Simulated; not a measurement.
Species: Rf V. Configuration: [Rn] 5f14 (the NIST ground configuration). Method: scalar-relativistic Kohn-Sham, SCAN, spin-unpolarised, spherical densities, finite nucleus; meta-GGA in the generalised Kohn-Sham scheme; Fermi nuclear charge, rms radius 5.95 fm (estimated from 0.836 A^(1/3) + 0.57 fm); computed with a radial shooting solver on a logarithmic mesh with Libxc functionals.

Normalised radial functions P(r) = r R(r), r in bohr:

```
   r/bohr * 5d (the largest magnitude, 1.4, reaches the edge; | marks zero)
 0.002642                             *
  0.00358                             *
 0.004891                             *
 0.006629                             *
 0.009056                             *
  0.01227                             |*
  0.01677                             |*
  0.02272                             |  *
  0.03104                             |    *
  0.04207                             |      *
  0.05748                             |         *
   0.0779                             |          *
   0.1064                             |      *
   0.1442                          *  |
    0.197               *             |
    0.267               *             |
   0.3648                             |  *
   0.4944                             |                     *
   0.6755                             |                          *
   0.9155                             |                 *
    1.251                             |      *
    1.695                             | *
    2.316                             *
    3.138                             *
    4.287                             *
    5.811                             *
    7.938                             *
```

5d: eigenvalue -210.87 eV, 2 radial nodes at r = 0.132, 0.351 bohr, <r> = 0.686 bohr, 90 % of the charge inside 0.994 bohr.

Cost: the run behind this took 0.16 s (wall time) on one thread of Arm Neoverse V2. The host was shared with other jobs, which can slow a run.
